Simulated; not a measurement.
A set of 12 reactions (ligand exchange), with CCSD(T)/CBS values in kJ/mol:

| reaction | ΔE |
| --- | --- |
| `F[SiH2][CH2][SnH2][F]` + `C[NH][GeH3]` → `C[N]([GeH3])[SiH2]F` + `[CH3][SnH2][F]` | -69.7 |
| `C=C=C[SiH3]` + `CS[Si]O` → `CS[Si]O[SiH3]` + `C=C=C` | -80.0 |
| `[SiH3]C[O][SnH3]` + `C=N[SiH2]N` → `C=N[SiH2]N[SiH3]` + `C[O][SnH3]` | -68.7 |
| `CSC[CH2][AlH2]` + `C=C[SiH2]S` → `C=C[SiH2][S][AlH2]` + `CCSC` | -96.9 |
| `C[CH](C)[Sn][F]` + HBr → `[F][Sn][Br]` + `CCC` | -191.1 |
| `CO[SiH2][SiH3]` + `S[SiH2]Cl` → `CO[SiH2]S[SiH2]Cl` + SiH₄ | -80.5 |
| `ClC[SiH2][TeH]` + NH₃ → `N[SiH2][TeH]` + `CCl` | -52.7 |
| `C=C[SiH2][SiH3]` + `O[SiH2]F` → `C=C[SiH2]O[SiH2]F` + SiH₄ | -110.7 |
| `CCOB(Cl)Cl` + CH₃SH → `CSB(Cl)Cl` + `CCO` | 58.8 |
| `NC[SiH2]Cl` + `N[Si](Cl)(Cl)Cl` → `Cl[SiH2]N[Si](Cl)(Cl)Cl` + CH₃NH₂ | -72.2 |
| `C=N/C=N/[SiH3]` + `CO[SiH](O)Br` → `CO[SiH](Br)O[SiH3]` + `C=NC=N` | -66.5 |
| `[CH3][Ga]([CH3])[SeH]` + H₂Se → `[SeH][SeH]` + `[CH3][GaH][CH3]` | 129.2 |

Calculated with an electronic-structure code (gas phase, PBE0-D4/def2-TZVP geometries, no zero-point term in ΔE). CBS: MP2 limit from def2 TZ/QZ plus the TZ coupled-cluster correction, frozen cores. This one scheme is used for every species. Functionals use def2-TZVPP. B3LYP here is the variant with VWN-RPA as its local correlation; programs differ in this. def2 core potentials past Kr. For Br, Ga, Ge, Se, Sn, Te outer-core shells are correlated without core-valence functions, which leaves a few kJ/mol of doubt a bond. Scalar relativity is left out up to krypton. Each species was taken in one conformer, which may not be the lowest. Close contacts that the SMILES don't draw, and that count in the energies: Al···S 2.49 Å in `CSC[CH2][AlH2]`.

Question: Give the mean, mean absolute and largest difference (level minus CCSD(T)/CBS, kJ/mol) for: PBE0-D4, B3LYP-D4, ωB97X-V, ωB97M-V, B2PLYP, PBE, PBE0, B3LYP, SCS-MP2/def2-TZVPP, CCSD/def2-TZVPP, MP2/def2-QZVPP, HF/CBS(def2), MP2/CBS(def2), CCSD/CBS(def2). (Estimate.)

Answer: Computed: 
```json
{"level": "PBE0-D4", "mean": "3.5", "mean absolute": "6.7", "largest": "17.7"}
{"level": "B3LYP-D4", "mean": "-2.2", "mean absolute": "3.4", "largest": "-10.6"}
{"level": "ωB97X-V", "mean": "0.7", "mean absolute": "3.4", "largest": "-8.0"}
{"level": "ωB97M-V", "mean": "0.0", "mean absolute": "3.4", "largest": "-8.1"}
{"level": "B2PLYP", "mean": "-1.5", "mean absolute": "3.9", "largest": "-11.0"}
{"level": "PBE", "mean": "7.0", "mean absolute": "12.8", "largest": "28.3"}
{"level": "PBE0", "mean": "4.4", "mean absolute": "9.4", "largest": "19.1"}
{"level": "B3LYP", "mean": "-0.8", "mean absolute": "6.7", "largest": "-19.9"}
{"level": "SCS-MP2/def2-TZVPP", "mean": "-2.6", "mean absolute": "3.7", "largest": "-11.0"}
{"level": "CCSD/def2-TZVPP", "mean": "0.1", "mean absolute": "3.2", "largest": "7.1"}
{"level": "MP2/def2-QZVPP", "mean": "-1.9", "mean absolute": "3.6", "largest": "-11.0"}
{"level": "HF/CBS(def2)", "mean": "-10.1", "mean absolute": "14.9", "largest": "-31.6"}
{"level": "MP2/CBS(def2)", "mean": "-2.1", "mean absolute": "4.0", "largest": "-11.9"}
{"level": "CCSD/CBS(def2)", "mean": "-1.0", "mean absolute": "2.1", "largest": "-3.9"}
```

The largest T1 diagnostic in the set is 0.015, for `C=N/C=N/[SiH3]` (customary mark 0.02).

CCSD(T)/CBS is a level of theory with its own doubt, and the functionals carry their triple-zeta basis error, so these figures describe this set and don't rank the functionals.

Wall times of runs on species here (2 to 14 atoms): PBE0-D4/def2-TZVPP single point (47 runs), 0.35 to 39 s each on 2 to 4 threads, plus one NVIDIA H100 GPU for 5 of the runs; B97M-V/def2-TZVPP single point (36 runs), 0.9 to 86 s each on 2 to 4 threads, plus one NVIDIA H100 GPU for 2 of the runs; wB97M-V/def2-TZVPP single point (47 runs), 1.1 to 67 s each on 2 to 4 threads, plus one NVIDIA H100 GPU for 5 of the runs; CCSD(T)/def2-QZVPP single point (9 runs), 6.5 s to 3.9 min each on 2 to 4 threads, plus one NVIDIA H100 GPU for 2 of the runs; PBE0-D4/def2-TZVP relaxation (47 runs), 2 s to 2.7 min each on 2 to 4 threads, plus one NVIDIA H100 GPU for 8 of the runs; PBE0-D4/def2-TZVP vibrational analysis (35 runs), 3.5 s to 3.7 min each on 2 to 4 threads, plus one NVIDIA H100 GPU for 2 of the runs. They ran on various AMD EPYC, Arm Neoverse and Intel Xeon processors (where recorded). Some hosts and some GPUs were shared with other jobs. The program was a development build.
